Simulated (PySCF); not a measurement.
Isomers C$_{5}$HF$_{3}$O$_{3}$:

A. SMILES O=c1occ(C(F)=C(F)F)o1
B. SMILES O=C1C=C(C(F)(F)F)C(=O)O1
C. `InChI=1S/C5HF3O3/c6-1-2(9)3(10)4(1)11-5(7)8/h5H`

Spectrum 1. $^{13}$C{$^{1}$H} NMR (computed): δ 167.4 (C), 165.1 (C), 147.0 (C), 142.5 (CH), 128.3 (C).

Spectrum 2. $^{13}$C{$^{1}$H} NMR (computed): δ 166.6 (C), 156.2 (C), 140.7 (C), 133.0 (CH), 129.5 (C).

Spectrum 3. $^{13}$C{$^{1}$H} NMR (computed): δ 201.1 (C), 196.1 (C), 192.2 (C), 187.7 (C), 120.8 (CH).

PySCF 2.14 calculation with shieldings: GIAO PBE0/pcSseg-1 and GFN2-xTB geometry; fast rotation and ring inversion assumed for equivalent nuclei, no relativistic terms, in vacuum, single conformer.

Scale: TMS for $^{13}$C (186.93 ppm) (reference shieldings calculated alike). Splittings of carbon signals by F and P are missing where no couplings were computed. Shifts are as computed. Against solution values, carbons near 30 ppm lie about +3 ppm off and those near 130 ppm about +5 ppm. Of 1211 compounds with measured shifts, 218 miss one by over three times the rms of a fit or turn the order of signals round; such compounds aren't used in these exercises.

Which spectrum belongs to which compound?

Answers

1–B, 2–A, 3–C.

- Spectrum 1 (B): 5 $^{13}$C signals; δC 167.4 is an anhydride carbonyl carbon; δC 165.1 is an anhydride carbonyl carbon.
- Spectrum 2 (A): 5 $^{13}$C signals; δC 129.5 is a fully substituted alkene carbon; δC 166.6 is a fully substituted alkene carbon.
- Spectrum 3 (C): 5 $^{13}$C signals; δC 120.8 is an sp3 CH bonded to 2 F and O; δC 201.1 is a unsaturated ring carbon.

Time and hardware: 3 timed runs behind this (PBE0/pcSseg-1 NMR shielding; inputs of 12 atoms) took 28 to 50 s of wall time each, on one thread of Arm Neoverse N1 or Arm Neoverse V1. The hosts were shared with other jobs.
